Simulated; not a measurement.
Computed with an electronic-structure code on PBE0-D4/def2-TZVP structures; ΔE is electronic, products minus reactants. CCSD(T)/CBS is the MP2 limit (def2-TZVPP, def2-QZVPP) plus CCSD(T) − MP2 in def2-TZVPP, frozen cores. DFT in def2-TZVPP. For Br, Ge outer-core shells are correlated without core-valence functions, which leaves a few kJ/mol of doubt a bond. Scalar relativity is left out up to krypton. Each species was taken in one conformer, which may not be the lowest.

Reaction (redistribution): `B[CH2][Al]([CH3])[CH3]` + `[OH][GeH2][Br]` → `[BH2][GeH2][Br]` + `[CH3][Al]([CH3])[CH2]O`

| level | ΔE (kJ/mol) |
| --- | --- |
| PBE0-D4 | 206.9 |
| CCSD(T)/def2-TZVPP | 211.7 |

(1) What does CCSD(T)/CBS give? (Estimate.)

Largest T1 diagnostic among the species: 0.011.

Results:

(1) The calculation gave: +210.0 kJ/mol. The listed levels differ from it by -3.1, 1.7 kJ/mol.

In def2-TZVPP, CCSD(T) changes the Hartree–Fock value by +9.7 kJ/mol (the triples alone add +3.6 kJ/mol) and MP2 changes it by +24.1 kJ/mol.

CCSD(T)/CBS has its own doubt, a few kJ/mol and more with outer-core shells, so smaller differences from it don't rank the levels.

Wall times of runs on species here (6 to 15 atoms): PBE0-D4/def2-TZVPP single point (4 runs), 1.1 to 4.2 s each; CCSD(T)/def2-TZVPP single point (4 runs), 25 s to 16 min each. They ran on 2 to 4 threads of various AMD EPYC, Arm Neoverse and Intel Xeon processors. The hosts were shared with other jobs. The program was a development build.
